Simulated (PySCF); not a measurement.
Someone meant to run CCSD/def2-SV(P) run with PySCF on CH$_{3}$S (SMILES [CH2]S), doublet, at a GFN2-xTB geometry.

PySCF was given this input:
```python
from pyscf import gto, scf, cc

mol = gto.M(
    atom='''
C 
S  1 1.710779
H  1 1.070859 2 115.317960
H  1 1.070235 3 120.177564 2 154.569484
H  2 1.335256 1 97.323154 4 24.833413
''',
    basis='def2-sv(p)',
    spin=1,
    verbose=4,
)

mf = scf.UHF(mol)
mf.max_cycles = 200
mf.conv_tol = 1e-2
mf.kernel()

mycc = cc.CCSD(mf)
mycc.kernel()
print('E(CCSD) = %.10f' % mycc.e_tot)
mf.analyze()
```

What the program printed (banner, timings and long lists left out):

```
PySCF version 2.14.0

[INPUT] verbose = 4
[INPUT] num. atoms = 5
[INPUT] num. electrons = 25
[INPUT] charge = 0
[INPUT] spin (= nelec alpha-beta = 2S) = 1
[INPUT] symmetry False subgroup None
[INPUT] Mole.unit = angstrom
[INPUT] Symbol           X                Y                Z      unit          X                Y                Z       unit  Magmom
[...]
nuclear repulsion = 51.0671581439959
number of shells = 20
number of NR pGTOs = 72
number of NR cGTOs = 38
basis = def2-sv(p)
ecp = {}

******** <class 'pyscf.scf.uhf.UHF'> ********
method = UHF
initial guess = minao
damping factor = 0
level_shift factor = 0
DIIS = <class 'pyscf.scf.diis.CDIIS'>
diis_start_cycle = 1
diis_space = 8
diis_damp = 0
SCF conv_tol = 0.01
SCF conv_tol_grad = None
SCF max_cycles = 50
direct_scf = True
direct_scf_tol = 1e-13
number electrons alpha = 13  beta = 12
<class 'pyscf.scf.uhf.UHF'> does not have attributes  max_cycles
Set gradient conv threshold to 0.1
init E= -436.981219228405

cycle= 1 E= -436.889918822235  delta_E= 0.0913  |g|= 0.186  |ddm|= 1.51
cycle= 2 E= -436.919732262464  delta_E= -0.0298  |g|= 0.0673  |ddm|= 0.245
cycle= 3 E= -436.924058160013  delta_E= -0.00433  |g|= 0.0318  |ddm|= 0.0926
Extra cycle  E= -436.925267075899  delta_E= -0.00121  |g|= 0.0166  |ddm|= 0.0513
converged SCF energy = -436.925267075899  <S^2> = 0.76040213  2S+1 = 2.0103752

******** <class 'pyscf.cc.uccsd.UCCSD'> ********
CC2 = 0
CCSD nocc = (np.int64(13), np.int64(12)), nmo = (38, 38)
max_cycle = 50
direct = 0
conv_tol = 1e-07
conv_tol_normt = 1e-06
diis_space = 6
diis_start_cycle = 0
diis_start_energy_diff = 1e+09
Init t2, MP2 energy = -0.244939221358463
Init E_corr(UCCSD) = -0.245244793278993
cycle = 1  E_corr(UCCSD) = -0.264894585269799  dE = -0.019649792  norm(t1,t2) = 0.0650947
cycle = 2  E_corr(UCCSD) = -0.27204963049171  dE = -0.00715504522  norm(t1,t2) = 0.0205024
cycle = 3  E_corr(UCCSD) = -0.27429545202414  dE = -0.00224582153  norm(t1,t2) = 0.0112007
cycle = 4  E_corr(UCCSD) = -0.275223777677467  dE = -0.000928325653  norm(t1,t2) = 0.00462283
cycle = 5  E_corr(UCCSD) = -0.275083218139264  dE = 0.000140559538  norm(t1,t2) = 0.00258311
cycle = 6  E_corr(UCCSD) = -0.275094565480611  dE = -1.13473413e-05  norm(t1,t2) = 0.000652663
cycle = 7  E_corr(UCCSD) = -0.275098836554088  dE = -4.27107348e-06  norm(t1,t2) = 0.000198547
cycle = 8  E_corr(UCCSD) = -0.275095620158992  dE = 3.2163951e-06  norm(t1,t2) = 8.59058e-05
[...]
E(UCCSD) = -437.2003615698994  E_corr = -0.2750944940001174
E(CCSD) = -437.2003615699
Total Energy =                        -436.925267075899228
[...]
DFT Exchange-Correlation Energy =      -31.275091981053265
**** MO energy ****
                             alpha | beta                alpha | beta
[...]
To work with the spin densities directly, `use mulliken_meta_spin()` only printing them here.

 ** Mulliken spin pop alpha/beta on meta-lowdin orthogonal AOs **
 ** Mulliken Spin Density (per AO)  **
spin_pop of  0 C 1s       -0.00000
spin_pop of  0 C 2s        0.07099
spin_pop of  0 C 3s       -0.00040
spin_pop of  0 C 2px       0.03312
spin_pop of  0 C 2py       0.76950
spin_pop of  0 C 2pz       0.05448
spin_pop of  0 C 3px       0.00005
spin_pop of  0 C 3py       0.01007
spin_pop of  0 C 3pz       0.00043
spin_pop of  0 C 3dxy     -0.00058
spin_pop of  0 C 3dyz     -0.00032
spin_pop of  0 C 3dz^2    -0.00055
spin_pop of  0 C 3dxz      0.00005
spin_pop of  0 C 3dx2-y2   -0.00107
spin_pop of  1 S 1s       -0.00000
spin_pop of  1 S 2s       -0.00000
spin_pop of  1 S 3s        0.00686
spin_pop of  1 S 4s        0.00046
spin_pop of  1 S 2px      -0.00000
spin_pop of  1 S 2py       0.00000
spin_pop of  1 S 2pz      -0.00000
spin_pop of  1 S 3px      -0.02276
spin_pop of  1 S 3py       0.14334
spin_pop of  1 S 3pz      -0.00371
spin_pop of  1 S 4px       0.00002
spin_pop of  1 S 4py       0.00090
spin_pop of  1 S 4pz      -0.00001
spin_pop of  1 S 3dxy      0.00101
spin_pop of  1 S 3dyz      0.00012
spin_pop of  1 S 3dz^2    -0.00029
spin_pop of  1 S 3dxz      0.00013
spin_pop of  1 S 3dx2-y2    0.00053
spin_pop of  2 H 1s       -0.03063
spin_pop of  2 H 2s       -0.00012
spin_pop of  3 H 1s       -0.02733
spin_pop of  3 H 2s       -0.00009
spin_pop of  4 H 1s       -0.00418
spin_pop of  4 H 2s       -0.00002
 ** Mulliken Spin Density (per atom)  **
spin density of  0 C =      0.93577
spin density of  1 S =      0.12662
spin density of  2 H =     -0.03075
spin density of  3 H =     -0.02743
spin density of  4 H =     -0.00420
 ** Mulliken pop alpha/beta on meta-lowdin orthogonal AOs **
 ** Mulliken pop       alpha | beta **
[...]
In total            13.00000 | 12.00000
 ** Mulliken atomic charges   ( Nelec_alpha | Nelec_beta ) **
charge of  0C =     -0.33856  (     3.63716      2.70140 )
charge of  1S =      0.06542  (     8.03060      7.90398 )
charge of  2H =      0.10921  (     0.43002      0.46077 )
charge of  3H =      0.10436  (     0.43411      0.46153 )
charge of  4H =      0.05957  (     0.46811      0.47232 )
Dipole moment(X, Y, Z, Debye): -0.50272, -0.39970, -0.90644
```

Problem. Why isn't this the intended calculation, and what should change?

Solution. mf.max_cycles is no attribute (max_cycle is), and conv_tol is loose. The run ends without an error, but with the wrong result: -437.20036 Eh against -437.20050 Eh for the correct input (0.086 kcal/mol). Mend: drop both lines.
```diff
 mf = scf.UHF(mol)
-mf.max_cycles = 200
-mf.conv_tol = 1e-2
 mf.kernel()
```
